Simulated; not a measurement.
All-electron atom: Ac X in [Hg].

Method: scalar-relativistic Kohn-Sham, LB94 model potential, spin-unpolarised, spherical densities, finite nucleus; Fermi nuclear charge, rms radius 5.6697 fm; computed with a radial shooting solver on a logarithmic mesh with Libxc functionals.

Energy parts (eV):
part                   energy
kinetic             812117.25
electron-nucleus  -1751919.14
Hartree             253182.93
(The LB94 potential has no energy functional, so no total or exchange-correlation energy is given.)

Orbitals (lengths in bohr, moments of r in powers of bohr):
| orbital | occ. | eigenvalue (eV) | <r^4> |
|---|---|---|---|
| 1s | 2 | -107445.0 | 2.320e-07 |
| 2s | 2 | -19958.09 | 0.00003225 |
| 2p | 6 | -16795.16 | 0.00002842 |
| 3s | 2 | -5076.949 | 0.001140 |
| 3p | 6 | -4190.821 | 0.001327 |
| 3d | 10 | -3379.012 | 0.001021 |
| 4s | 2 | -1353.628 | 0.02372 |
| 4p | 6 | -1064.746 | 0.03240 |
| 4d | 10 | -758.9610 | 0.04116 |
| 4f | 14 | -429.7753 | 0.05036 |
| 5s | 2 | -384.8126 | 0.4453 |
| 5p | 6 | -296.1042 | 0.7308 |
| 5d | 10 | -199.7200 | 1.485 |
| 6s | 2 | -152.2945 | 7.394 |
| 6p | 0 | -125.6601 | 12.46 |
| 5f | 0 | -111.7336 | 5.785 |
| 6d | 0 | -95.0268 | 26.30 |
| 7s | 0 | -83.4812 | 65.89 |

The highest occupied level is 6s at -152.29 eV. Summed over all electrons, <r^2> = 25.72 bohr^2, which gives a Langevin (diamagnetic) susceptibility term of -20.4 x 10^-6 cm^3/mol. The density falls to 0.001 e/bohr^3 at r = 2.63 bohr.

The run behind this took 12 s on one thread (processor not recorded).
